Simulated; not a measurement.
Program: an electronic-structure code. Geometries: PBE0-D4/def2-TZVP. ΔE: electronic, gas phase. CCSD(T)/CBS adds triple-zeta CCSD(T) − MP2 to the extrapolated MP2 energy (def2 sets, frozen cores). This one scheme is used for every species. Functionals use def2-TZVPP. B3LYP here is the variant with VWN-RPA as its local correlation; programs differ in this. Each species was taken in one conformer, which may not be the lowest.

Reaction (cleavage of the B–Si bond): `B[SiH2]N[SiH3]` + `OCO` → `BOCO` + `[SiH3]N[SiH3]`

`B[SiH2]N[SiH3]`:

```xyz
12

B    -2.130   -1.463   -0.198
Si   -0.873   -0.080    0.522
N     0.482    0.215   -0.516
Si    2.002    0.927   -0.119
H    -2.978   -1.923    0.510
H    -2.115   -1.829   -1.338
H    -1.729    1.137    0.735
H    -0.341   -0.441    1.865
H     0.307    0.064   -1.500
H     2.085    2.376   -0.462
H     3.101    0.236   -0.846
H     2.189    0.782    1.347
```

`OCO`:

Z-matrix (Å, degrees):
```
C
O 1 1.397
O 1 1.396 2 112.9
H 1 1.095 2 105.2 3 -122.5
H 1 1.095 2 112.0 3 118.6
H 2 0.962 1 107.9 3 -61.7
H 3 0.962 1 107.9 2 -61.7
```

`BOCO`:

```xyz
9

B     0.737    0.336    1.351
O     0.101    0.712    0.228
C    -0.640   -0.212   -0.547
O     0.051   -0.565   -1.691
H     0.642   -0.796    1.745
H     1.373    1.172    1.922
H    -1.594    0.275   -0.774
H    -0.804   -1.132    0.019
H     0.135    0.211   -2.253
```

`[SiH3]N[SiH3]`:

Z-matrix (Å, degrees):
```
Si
N 1 1.726
H 1 1.490 2 112.6
H 1 1.484 2 107.4 3 119.9
H 1 1.489 2 110.9 3 -120.0
Si 2 1.726 1 128.9 3 -109.8
H 2 1.011 1 115.5 3 66.2
H 6 1.490 2 112.6 1 109.8
H 6 1.484 2 107.4 1 -10.1
H 6 1.488 2 110.9 1 -130.1
```

Q: Is it downhill or uphill in electronic energy at CCSD(T)/CBS, and by how much? (An estimate is asked.)

A: Computed: Downhill: ΔE = -1.70 eV.

Q: What do these levels give: B2PLYP, PBE, r2SCAN, PBE0, B3LYP, MP2/def2-TZVPP, CCSD/def2-TZVPP, CCSD(T)/def2-TZVPP, HF/def2-QZVPP, SCS-MP2/def2-QZVPP, HF/CBS(def2), MP2/CBS(def2)? (An estimate is asked.)

A: Computed: B2PLYP -1.78, PBE -1.63, r2SCAN -1.70, PBE0 -1.64, B3LYP -1.76, MP2/def2-TZVPP -1.79, CCSD/def2-TZVPP -1.71, CCSD(T)/def2-TZVPP -1.72, HF/def2-QZVPP -1.80, SCS-MP2/def2-QZVPP -1.78, HF/CBS(def2) -1.80, MP2/CBS(def2) -1.77 eV.

Largest T1 diagnostic among the species: 0.013.

Wall times of runs on species here (7 to 12 atoms): PBE0-D4/def2-TZVPP single point (4 runs), 1 to 4.3 s each; MP2/def2-QZVPP single point (2 runs), 20 to 23 s each; PBE0-D4/def2-TZVP relaxation (4 runs), 6 to 63 s each; PBE0-D4/def2-TZVP vibrational analysis (3 runs), 2 to 2.8 min each. They ran on 2 to 4 threads of various AMD EPYC, Arm Neoverse and Intel Xeon processors (where recorded). Some hosts were shared with other jobs. The program was a development build.
